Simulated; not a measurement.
Values are calculated unless marked as measured or tabulated.
Ionisation ladder of berkelium, from Bk XLV to Bk LXVI. Each ion is in the ground configuration listed by NIST, and IE = E(next ion) - E(this ion). Code: a radial shooting solver on a logarithmic mesh with Libxc functionals. Model: Dirac Kohn-Sham, relativistic LDA (MacDonald-Vosko exchange, VWN5 correlation), spin-unpolarised, spherical densities, finite nucleus; open shells fill j = l - 1/2 first; Fermi nuclear charge, rms radius 5.82 fm (estimated from 0.836 A^(1/3) + 0.57 fm).

species        configuration  E (hartree)  IE, Delta-SCF (eV)  -e(HOMO) (eV)   HOMO  IE, NIST (eV)    kind  error (eV)
Bk XLV         [Kr] 4d10 4f7  -30929.8258              2180.5         2141.8  4f7/2           2140  theory       +40.5
Bk XLVI        [Kr] 4d10 4f6  -30849.6938              2279.1         2239.4  4f5/2           2240  theory       +39.1
Bk XLVII       [Kr] 4d10 4f5  -30765.9397              2359.0         2318.9  4f5/2           2320  theory       +39.0
Bk XLVIII      [Kr] 4d10 4f4  -30679.2470              2440.0         2399.4  4f5/2           2410  theory       +30.0
Bk XLIX        [Kr] 4d10 4f3  -30589.5780              2522.0         2480.9  4f5/2           2490  theory       +32.0
Bk L           [Kr] 4d10 4f2  -30496.8953              2605.0         2563.4  4f5/2           2580  theory       +25.0
Bk LI          [Kr] 4d10 4f1  -30401.1619              2689.1         2646.9  4f5/2           2670  theory       +19.1
Bk LII             [Kr] 4d10  -30302.3407              3079.5         3041.0  4d5/2           3080  theory        -0.5
Bk LIII             [Kr] 4d9  -30189.1715              3156.8         3118.0  4d5/2           3154  theory        +2.8
Bk LIV              [Kr] 4d8  -30073.1616              3234.7         3195.6  4d5/2           3232  theory        +2.7
Bk LV               [Kr] 4d7  -29954.2900              3313.1         3273.8  4d5/2           3315  theory        -1.9
Bk LVI              [Kr] 4d6  -29832.5355              3392.1         3352.5  4d5/2           3393  theory        -0.9
Bk LVII             [Kr] 4d5  -29707.8775              3471.7         3431.8  4d5/2           3469  theory        +2.7
Bk LVIII            [Kr] 4d4  -29580.2955              3631.6         3590.4  4d3/2           3630  theory        +1.6
Bk LIX              [Kr] 4d3  -29446.8382              3714.2         3672.8  4d3/2           3709  theory        +5.2
Bk LX               [Kr] 4d2  -29310.3423              3797.5         3755.8  4d3/2           3797  theory        +0.5
Bk LXI              [Kr] 4d1  -29170.7877              3881.2         3839.3  4d3/2           3877  theory        +4.2
Bk LXII                 [Kr]  -29028.1549              4203.0         4163.0  4p3/2           4202  theory        +1.0
Bk LXIII   [Ar] 3d10 4s2 4p5  -28873.6970              4283.3         4243.1  4p3/2           4281  theory        +2.3
Bk LXIV    [Ar] 3d10 4s2 4p4  -28716.2896              4363.7         4323.5  4p3/2           4365  theory        -1.3
Bk LXV     [Ar] 3d10 4s2 4p3  -28555.9256              4444.3         4404.0  4p3/2           4445  theory        -0.7
Bk LXVI    [Ar] 3d10 4s2 4p2  -28392.6016              4952.6         4908.1  4p1/2           4940  theory       +12.6

Reference values: NIST Atomic Spectra Database (exp. = measured, semi-emp. = semi-empirical, theory = theoretical value adopted there). The ionisation energy per charge of the ion left behind rises most, in proportion, at Bk LII ([Kr] 4d10), from 52.727 to 59.221 eV. Spin polarisation and multiplet splitting are left out, so open shells lie too high by an amount that depends on their filling.

Beside tabulated values, note that spin-unpolarised runs miss the spin-polarisation part of the exchange energy of open shells.

Time and hardware: 23 timed runs behind this needed 0.07 to 0.11 s of wall time each (median 0.09 s), on one thread (processor not recorded).
